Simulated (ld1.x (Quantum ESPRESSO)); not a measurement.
# Varying the TM potential for actinium

Base potential:

| Property | Result |
| --- | --- |
| Element | actinium (Ac) |
| Generator | ld1.x (Quantum ESPRESSO) 7.5 |
| Type | norm-conserving Troullier–Martins (Kleinman–Bylander form) |
| Functional | PBE |
| Relativity | fully relativistic |
| Frozen core | [Xe] 4f14 5d10 6s2 |
| Valence charge | 9 |
| Reference configuration | 6p6 6d1 7s2 7p0 |
| Partial waves | 7s (bound): rc 2.90 bohr; 6p (bound): rc 2.80 bohr; 5f channel at 0.35 Ry: rc 2.40 bohr; 6d (bound): rc 3.10 bohr |
| Local potential | the d channel |
| Core correction | none |

Open shells are filled in proportion to 2j + 1 (rel_dist='average').

Cutoffs, loose and tight: the cutoffs (Ry, on a coarse ladder) from which the occupation-weighted sum of valence levels, in a spherical-Bessel basis at the reference potential, stays within 10 and 1 mRy of its value at 400 Ry. They do not see the model core or the augmentation charge, which bear on the density cutoff. Test errors are all-electron minus pseudo excitation energies from the reference, over the configurations 6p6 6d1 7s1 7p0; 6p6 6d1 7s0 7p0; 6p6 6d0 7s0 7p0; 6p6 6d0 7s2 7p1; 6p6 6d1 7s0 7p2; 6p6 6d2 7s0 7p0; 6p6 6d1 7s1.5 7p0. A dash means not determined; rows that change the core or the reference have their own tests.

A true bound ghost makes a file unfit for plane-wave use even where its test errors are small: the radial tests pick states by their node count and pass the ghost by.

```tsv
change	outcome	cutoff, loose	cutoff, tight	bound ghosts	largest test error (meV)
base	generated, misses its reference levels by 0.24 eV	15 Ry	30 Ry	s	+97
wave 6p (bound): rc 2.80 bohr becomes 6p (bound): rc 2.02 bohr	generated, misses its reference levels by 0.24 eV	35 Ry	50 Ry	s	+77
wave 6p (bound): rc 2.80 bohr becomes 6p (bound): rc 2.44 bohr	generated, misses its reference levels by 0.24 eV	21 Ry	40 Ry	s	+76
wave 6p (bound): rc 2.80 bohr becomes 6p (bound): rc 3.74 bohr	generated, misses its reference levels by 0.24 eV	10 Ry	25 Ry	s	+152
```

**Question.** What comes out with this change to the base: wave 6p (bound): rc 2.80 bohr becomes 6p (bound): rc 4.18 bohr?

**Answer.** outcome: generated, misses its reference levels by 0.24 eV; cutoff, loose: 10 Ry; cutoff, tight: 25 Ry; bound ghosts: s; largest test error (meV): +132.

**Question.** What comes out with this change to the base: wave 6p (bound): rc 2.80 bohr becomes 6p (bound): rc 3.12 bohr?

**Answer.** outcome: generated, misses its reference levels by 0.24 eV; cutoff, loose: 12 Ry; cutoff, tight: 25 Ry; bound ghosts: s; largest test error (meV): +121.

Reading the sweep of the p radius (base included, trends over the rows without a ghost): Bound ghosts are found at 2.02, 2.44, 2.8, 3.12, 3.74, 4.18 bohr. Every judged row has one, so this setting neither creates nor removes them.

Run times: 6 timed runs behind this took 2.9 to 3.1 s of wall time each (median 3 s), on one thread (processor not recorded).
